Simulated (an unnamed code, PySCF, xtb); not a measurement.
Gas-phase reaction R1 → P1, each structure at its B3LYP-D3(BJ)/def2-TZVP stationary point, reached from a drawn start; harmonic modes at that level show minima.
R1, Ge2H9NO (SMILES N.[GeH3][O][GeH3]) (charge 0, multiplicity 1):
```xyz
13

O      0.402     0.288     0.148
Ge    -1.194     0.068     0.949
H     -1.352    -1.413     1.308
H     -2.283     0.575    -0.002
H     -1.161     0.931     2.235
Ge     1.749     1.299     0.736
H      1.285     2.767     0.831
H      2.865     1.134    -0.306
H      2.200     0.797     2.122
N     -0.833    -1.591    -1.827
H     -0.041    -1.026    -1.533
H     -0.519    -2.551    -1.910
H     -1.115    -1.279    -2.749
```
P1, Ge2H9NO (SMILES [NH2][GeH3].[OH][GeH3]) (charge 0, multiplicity 1, Z-matrix in Å and degrees):
```
O
H 1 0.9624
Ge 1 1.8019 2 113.29
H 3 1.5304 1 103.67 2 -176.09
H 3 1.5388 4 112.17 1 -117.97
H 3 1.5408 4 111.87 5 -124.70
H 1 2.2701 2 108.18 3 -154.51
N 7 1.0137 1 135.00 2 71.00
H 8 1.0117 7 109.25 1 144.94
Ge 8 1.8485 9 113.50 7 124.20
H 10 1.5390 8 108.06 9 166.77
H 10 1.5400 11 110.26 8 116.78
H 10 1.5512 11 107.97 12 118.42
```

```json
[
 {"level": "GFN1-xTB", "reaction energy (meV)": "279.2"},
 {"level": "PBE/def2-TZVPPD", "reaction energy (meV)": "300.2"},
 {"level": "PBE-D3(BJ)/def2-TZVPPD", "reaction energy (meV)": "292.2"},
 {"level": "BLYP-D3(BJ)/def2-TZVPPD", "reaction energy (meV)": "334.0"},
 {"level": "revPBE/def2-TZVPPD", "reaction energy (meV)": "304.0"},
 {"level": "revPBE-D3(BJ)/def2-TZVPPD", "reaction energy (meV)": "281.5"},
 {"level": "revPBE-D4/def2-TZVPPD", "reaction energy (meV)": "293.6"},
 {"level": "r2SCAN/def2-TZVPPD", "reaction energy (meV)": "340.7"},
 {"level": "B3LYP-D4/def2-TZVPPD", "reaction energy (meV)": "348.7"},
 {"level": "PBE0/def2-TZVPPD", "reaction energy (meV)": "307.3"},
 {"level": "PBE0-D3(BJ)/def2-TZVPPD", "reaction energy (meV)": "301.0"},
 {"level": "BHLYP/def2-TZVPPD", "reaction energy (meV)": "366.6"},
 {"level": "CAM-B3LYP-D3(BJ)/def2-TZVPPD", "reaction energy (meV)": "345.6"},
 {"level": "wB97X-V/def2-TZVPPD", "reaction energy (meV)": "338.3"},
 {"level": "B2PLYP-D3(BJ)/def2-TZVPPD", "reaction energy (meV)": "380.7"},
 {"level": "MP2/aug-cc-pVDZ", "reaction energy (meV)": "380.1"},
 {"level": "MP2/aug-cc-pVTZ", "reaction energy (meV)": "413.1"},
 {"level": "SCS-MP2/aug-cc-pVQZ", "reaction energy (meV)": "423.6"},
 {"level": "CCSD/aug-cc-pVDZ", "reaction energy (meV)": "358.7"},
 {"level": "CCSD(T)/aug-cc-pVDZ", "reaction energy (meV)": "360.6"}
]
```

P less R. No zero-point or thermal terms; no spin–orbit coupling. One arrangement of each flexible species, with no search for the lowest. No counterpoise correction.

Frozen-core correlation throughout. In cc and def2 sets filled d and f shells under p-block atoms count as core.

The values were computed with the unnamed code; PySCF for the D3/D4 terms; xtb for the GFN methods. Each number belongs to the level named beside it.
